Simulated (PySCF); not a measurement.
# Polarisability and C₆ of Po²⁺ (polonium, charge +2)

[Xe] 4f14 5d10 6s2 6p2, high-spin 3P determinant. Calculation: PySCF 2.14, in aug-cc-pwCVTZ-DK3 (11s10p8d5f1g, 125 functions); scalar relativity by spin-free X2C-1e. Coupled (time-dependent) response in atomic units; α is the mean over directions.

```csv
method,mean α (bohr³),"α xx, yy, zz",C₆ (like pair),S(−4)
PW91,16.39,"15.00, 17.09, 17.09",129.4,57.05
```

S(−4) is the Cauchy moment in α(ω) = α(0) + S(−4) ω² + …

Spin-orbit coupling is absent.

α(iu) at PW91:

```csv
u (hartree),α(iu) (bohr³)
0,16.39
0.0500,16.25
0.100,15.85
0.200,14.45
0.300,12.70
0.500,9.464
0.750,6.723
1.00,5.062
1.50,3.279
2.00,2.356
3.00,1.411
5.00,0.6693
```

For an ion, C₆ is the dispersion term alone; charge-induced terms of lower order in 1/R come first.

The components differ because the open shell of this determinant is not spherical; for a pure term their mean is the scalar polarisability.

Spin-orbit coupling is strong in this species (close to jj coupling), so the high-spin LS determinant is a model state, not a physical level.
